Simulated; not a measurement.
**Molecular dynamics of BClH4NO**

The input (input.yaml):

```yaml
crystal:
  periodic: [false, false, false]
  atoms:
    - { symbol: B, position_ang: [0.039689, 0.073776, 0.036828] }
    - { symbol: H, position_ang: [0.100165, 0.103184, 1.326236] }
    - { symbol: Cl, position_ang: [1.527779, -0.074026, -0.90736] }
    - { symbol: "N", position_ang: [-1.218319, 0.166191, -0.523894] }
    - { symbol: H, position_ang: [-2.038997, 0.227512, 0.069548] }
    - { symbol: H, position_ang: [-1.404412, 0.181193, -1.521052] }
    - { symbol: O, position_ang: [-0.606391, -0.285319, 2.4993] }
    - { symbol: H, position_ang: [-0.248014, -1.193614, 2.512495] }
magnetization:
  spin_polarized: true
  initial_magnetization: 1
basis:
  gaussian: { orbitals: def2-SVP }
hamiltonian:
  xc: b3lyp
md:
  timestep: 0.5
  n_steps: 200
  ensemble: nve
  temperature: 300.0
  initial_velocities: maxwell_boltzmann
  seed: 2958
```

Run as:

```bash
$ dft run input.yaml --threads 2 --pin off --max-ram 3072MiB --backend cpu --events-out ev --progress --plain --runs-dir out
```

It starts at the highest image of a converged band, a first-order saddle point between two minima.

Output, in part (one step line in 4, the closing report, with atoms numbered from 0):

```
md step     0: t =     0.00 fs  T =   300.0 K  F+E_penalty+E_count = -16794.34312769 eV  E_kin = 0.232668 eV  conserved = -16794.11045970 eV  (44 SCF iters)
md step     4: t =     2.00 fs  T =   259.9 K  F+E_penalty+E_count = -16794.31155466 eV  E_kin = 0.201603 eV  conserved = -16794.10995180 eV  (32 SCF iters)
md step     8: t =     4.00 fs  T =   222.1 K  F+E_penalty+E_count = -16794.28254466 eV  E_kin = 0.172281 eV  conserved = -16794.11026370 eV  (31 SCF iters)
md step    12: t =     6.00 fs  T =   156.7 K  F+E_penalty+E_count = -16794.23136720 eV  E_kin = 0.121498 eV  conserved = -16794.10986963 eV  (34 SCF iters)
md step    16: t =     8.00 fs  T =   137.4 K  F+E_penalty+E_count = -16794.21668233 eV  E_kin = 0.106600 eV  conserved = -16794.11008267 eV  (32 SCF iters)
md step    20: t =    10.00 fs  T =   125.8 K  F+E_penalty+E_count = -16794.20767081 eV  E_kin = 0.097579 eV  conserved = -16794.11009166 eV  (31 SCF iters)
md step    24: t =    12.00 fs  T =   121.1 K  F+E_penalty+E_count = -16794.20385587 eV  E_kin = 0.093893 eV  conserved = -16794.10996312 eV  (33 SCF iters)
md step    28: t =    14.00 fs  T =   144.7 K  F+E_penalty+E_count = -16794.22240685 eV  E_kin = 0.112234 eV  conserved = -16794.11017331 eV  (35 SCF iters)
md step    32: t =    16.00 fs  T =   157.9 K  F+E_penalty+E_count = -16794.23237999 eV  E_kin = 0.122471 eV  conserved = -16794.10990872 eV  (35 SCF iters)
md step    36: t =    18.00 fs  T =   202.0 K  F+E_penalty+E_count = -16794.26697966 eV  E_kin = 0.156658 eV  conserved = -16794.11032145 eV  (36 SCF iters)
md step    40: t =    20.00 fs  T =   203.6 K  F+E_penalty+E_count = -16794.26779773 eV  E_kin = 0.157880 eV  conserved = -16794.10991782 eV  (36 SCF iters)
md step    44: t =    22.00 fs  T =   227.0 K  F+E_penalty+E_count = -16794.28627655 eV  E_kin = 0.176018 eV  conserved = -16794.11025870 eV  (37 SCF iters)
md step    48: t =    24.00 fs  T =   219.1 K  F+E_penalty+E_count = -16794.27997901 eV  E_kin = 0.169922 eV  conserved = -16794.11005674 eV  (36 SCF iters)
md step    52: t =    26.00 fs  T =   213.1 K  F+E_penalty+E_count = -16794.27536447 eV  E_kin = 0.165308 eV  conserved = -16794.11005653 eV  (37 SCF iters)
md step    56: t =    28.00 fs  T =   215.3 K  F+E_penalty+E_count = -16794.27710044 eV  E_kin = 0.166958 eV  conserved = -16794.11014216 eV  (34 SCF iters)
md step    60: t =    30.00 fs  T =   210.1 K  F+E_penalty+E_count = -16794.27294767 eV  E_kin = 0.162934 eV  conserved = -16794.11001388 eV  (50 SCF iters)
md step    64: t =    32.00 fs  T =   207.9 K  F+E_penalty+E_count = -16794.27149888 eV  E_kin = 0.161213 eV  conserved = -16794.11028614 eV  (50 SCF iters)
md step    68: t =    34.00 fs  T =   165.8 K  F+E_penalty+E_count = -16794.23851759 eV  E_kin = 0.128621 eV  conserved = -16794.10989694 eV  (42 SCF iters)
md step    72: t =    36.00 fs  T =   162.2 K  F+E_penalty+E_count = -16794.23600503 eV  E_kin = 0.125829 eV  conserved = -16794.11017572 eV  (52 SCF iters)
md step    76: t =    38.00 fs  T =   148.9 K  F+E_penalty+E_count = -16794.22552243 eV  E_kin = 0.115505 eV  conserved = -16794.11001763 eV  (38 SCF iters)
md step    80: t =    40.00 fs  T =   144.9 K  F+E_penalty+E_count = -16794.22247659 eV  E_kin = 0.112351 eV  conserved = -16794.11012587 eV  (47 SCF iters)
md step    84: t =    42.00 fs  T =   136.9 K  F+E_penalty+E_count = -16794.21623570 eV  E_kin = 0.106189 eV  conserved = -16794.11004676 eV  (47 SCF iters)
md step    88: t =    44.00 fs  T =   141.3 K  F+E_penalty+E_count = -16794.21955744 eV  E_kin = 0.109567 eV  conserved = -16794.10999013 eV  (46 SCF iters)
md step    92: t =    46.00 fs  T =   167.0 K  F+E_penalty+E_count = -16794.23972709 eV  E_kin = 0.129546 eV  conserved = -16794.11018138 eV  (48 SCF iters)
md step    96: t =    48.00 fs  T =   181.7 K  F+E_penalty+E_count = -16794.25082436 eV  E_kin = 0.140897 eV  conserved = -16794.10992779 eV  (52 SCF iters)
md step   100: t =    50.00 fs  T =   226.0 K  F+E_penalty+E_count = -16794.28548640 eV  E_kin = 0.175247 eV  conserved = -16794.11023988 eV  (50 SCF iters)
md step   104: t =    52.00 fs  T =   239.6 K  F+E_penalty+E_count = -16794.29595947 eV  E_kin = 0.185831 eV  conserved = -16794.11012883 eV  (50 SCF iters)
md step   108: t =    54.00 fs  T =   233.9 K  F+E_penalty+E_count = -16794.29157560 eV  E_kin = 0.181379 eV  conserved = -16794.11019612 eV  (50 SCF iters)
md step   112: t =    56.00 fs  T =   203.7 K  F+E_penalty+E_count = -16794.26806340 eV  E_kin = 0.157978 eV  conserved = -16794.11008543 eV  (49 SCF iters)
md step   116: t =    58.00 fs  T =   171.9 K  F+E_penalty+E_count = -16794.24338493 eV  E_kin = 0.133310 eV  conserved = -16794.11007478 eV  (86 SCF iters)
md step   120: t =    60.00 fs  T =   144.7 K  F+E_penalty+E_count = -16794.22228912 eV  E_kin = 0.112185 eV  conserved = -16794.11010401 eV  (49 SCF iters)
md step   124: t =    62.00 fs  T =   121.7 K  F+E_penalty+E_count = -16794.20433701 eV  E_kin = 0.094372 eV  conserved = -16794.10996487 eV  (49 SCF iters)
md step   128: t =    64.00 fs  T =   130.7 K  F+E_penalty+E_count = -16794.21150519 eV  E_kin = 0.101377 eV  conserved = -16794.11012774 eV  (47 SCF iters)
md step   132: t =    66.00 fs  T =   138.4 K  F+E_penalty+E_count = -16794.21743338 eV  E_kin = 0.107352 eV  conserved = -16794.11008169 eV  (49 SCF iters)
md step   136: t =    68.00 fs  T =   152.2 K  F+E_penalty+E_count = -16794.22806359 eV  E_kin = 0.118016 eV  conserved = -16794.11004787 eV  (85 SCF iters)
md step   140: t =    70.00 fs  T =   177.9 K  F+E_penalty+E_count = -16794.24815165 eV  E_kin = 0.138006 eV  conserved = -16794.11014602 eV  (104 SCF iters)
md step   144: t =    72.00 fs  T =   189.8 K  F+E_penalty+E_count = -16794.25736395 eV  E_kin = 0.147193 eV  conserved = -16794.11017129 eV  (88 SCF iters)
md step   148: t =    74.00 fs  T =   178.8 K  F+E_penalty+E_count = -16794.24882912 eV  E_kin = 0.138698 eV  conserved = -16794.11013115 eV  (85 SCF iters)
md step   152: t =    76.00 fs  T =   154.7 K  F+E_penalty+E_count = -16794.23002979 eV  E_kin = 0.119967 eV  conserved = -16794.11006303 eV  (49 SCF iters)
md step   156: t =    78.00 fs  T =   136.2 K  F+E_penalty+E_count = -16794.21571087 eV  E_kin = 0.105616 eV  conserved = -16794.11009519 eV  (66 SCF iters)
md step   160: t =    80.00 fs  T =   120.2 K  F+E_penalty+E_count = -16794.20323756 eV  E_kin = 0.093186 eV  conserved = -16794.11005168 eV  (47 SCF iters)
md step   164: t =    82.00 fs  T =   120.1 K  F+E_penalty+E_count = -16794.20313893 eV  E_kin = 0.093155 eV  conserved = -16794.10998384 eV  (50 SCF iters)
md step   168: t =    84.00 fs  T =   145.5 K  F+E_penalty+E_count = -16794.22305700 eV  E_kin = 0.112829 eV  conserved = -16794.11022769 eV  (88 SCF iters)
md step   172: t =    86.00 fs  T =   143.9 K  F+E_penalty+E_count = -16794.22165906 eV  E_kin = 0.111621 eV  conserved = -16794.11003775 eV  (58 SCF iters)
md step   176: t =    88.00 fs  T =   148.6 K  F+E_penalty+E_count = -16794.22534959 eV  E_kin = 0.115274 eV  conserved = -16794.11007572 eV  (57 SCF iters)
md step   180: t =    90.00 fs  T =   163.6 K  F+E_penalty+E_count = -16794.23697307 eV  E_kin = 0.126887 eV  conserved = -16794.11008640 eV  (94 SCF iters)
md step   184: t =    92.00 fs  T =   180.2 K  F+E_penalty+E_count = -16794.24991858 eV  E_kin = 0.139768 eV  conserved = -16794.11015102 eV  (56 SCF iters)
md step   188: t =    94.00 fs  T =   176.5 K  F+E_penalty+E_count = -16794.24705663 eV  E_kin = 0.136883 eV  conserved = -16794.11017365 eV  (95 SCF iters)
md step   192: t =    96.00 fs  T =   153.3 K  F+E_penalty+E_count = -16794.22894942 eV  E_kin = 0.118903 eV  conserved = -16794.11004622 eV  (57 SCF iters)
md step   196: t =    98.00 fs  T =   133.1 K  F+E_penalty+E_count = -16794.21341303 eV  E_kin = 0.103220 eV  conserved = -16794.11019350 eV  (96 SCF iters)
md step   200: t =   100.00 fs  T =    96.1 K  F+E_penalty+E_count = -16794.18438992 eV  E_kin = 0.074494 eV  conserved = -16794.10989587 eV  (91 SCF iters)
Total energy: -16794.18461157 eV, -617.1749009681 hartree
Atom 0 at     0.107678     0.221703    -0.096826 Å, force    -0.995684     1.248237     0.380988 eV/Å
Atom 1 at     0.295140     0.734927     1.003977 Å, force    -0.344185    -0.452278    -0.241913 eV/Å
Atom 2 at     1.553679    -0.083502    -1.021997 Å, force     0.629320    -0.514797    -0.496629 eV/Å
Atom 3 at    -1.171924     0.183781    -0.683316 Å, force     0.238831    -0.369404     0.618312 eV/Å
Atom 4 at    -2.003269     0.436423    -0.127186 Å, force     0.543428    -0.322960    -0.524418 eV/Å
Atom 5 at    -1.338882    -0.279194    -1.582346 Å, force    -0.091734     0.369363     0.379033 eV/Å
Atom 6 at    -0.791110    -0.429393     2.982335 Å, force    -0.458047     0.211173    -0.150914 eV/Å
Atom 7 at     0.102920    -0.784701     3.106323 Å, force     0.478072    -0.169335     0.035541 eV/Å
Dipole moment:    -0.226099    -0.185299    -0.040046 e Å
```

All steps were run. The conserved energy stayed within 0.082 meV per atom of its start (net change 0.07 meV per atom), so the integration is sound. A run of 0.1 ps of so small a system gives no equilibrium averages.

Between its relaxed ends the band would form H2–O7 and break B1–H2. These pairs go: H2–O7 1.42 → 2.54 Å, B1–H2 1.29 → 1.23 Å. In the last frame they stand as before the step (other bonds may differ from the relaxed reactants and products). It ends as BClH3N + HO. Pairs count as bonded within 1.25 times the sum of covalent radii (0.12 Å more for H–H).

Last frame:

```xyz
8
Properties=species:S:1:pos:R:3
B 0.108 0.222 -0.097
H 0.295 0.735 1.004
Cl 1.554 -0.084 -1.022
N -1.172 0.184 -0.683
H -2.003 0.436 -0.127
H -1.339 -0.279 -1.582
O -0.791 -0.429 2.982
H 0.103 -0.785 3.106
```

Run time: 13 min on 2 threads of Arm Neoverse V1 (shared host), peak memory 0.21 GiB.
